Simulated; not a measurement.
Species: Hs+. Configuration: [Rn] 5f14 6d6 7s1 (not the ground configuration). Calculated with a radial shooting solver on a logarithmic mesh with Libxc functionals: scalar-relativistic Kohn-Sham, PBE, spin-unpolarised, spherical densities, finite nucleus; Fermi nuclear charge, rms radius 5.97 fm (estimated from 0.836 A^(1/3) + 0.57 fm). Some entries of the table are withheld. Estimate them.

orbital  occ.  eigenvalue (eV)  <r^2> (bohr^2)
1s          2        -174133.1       0.0001598
2s          2        -34825.16        0.002334
2p          6        -26836.23             (1)
3s          2              (2)         0.01511
3p          6        -7093.876             (3)
3d         10        -5687.341         0.01498
4s          2        -2583.610         0.06771
4p          6        -1888.593         0.08396
4d         10        -1352.772         0.09054
4f         14        -840.0478         0.08286
5s          2        -646.1191          0.2657
5p          6        -417.6955          0.3520
5d         10        -226.4880             (4)
6s          2        -112.8258           1.172
6p          6         -55.3873           1.878
5f         14         -51.1803          0.7552
7s          1         -15.0087           7.848
6d          6         -13.0449           4.648

Answer. 
(1) 2p <r^2> (bohr^2): 0.002340
(2) 3s eigenvalue (eV): -9237.979
(3) 3p <r^2> (bohr^2): 0.01764
(4) 5d <r^2> (bohr^2): 0.4595

Timing: the calculation behind this took 0.15 s of wall time on one thread (processor not recorded).
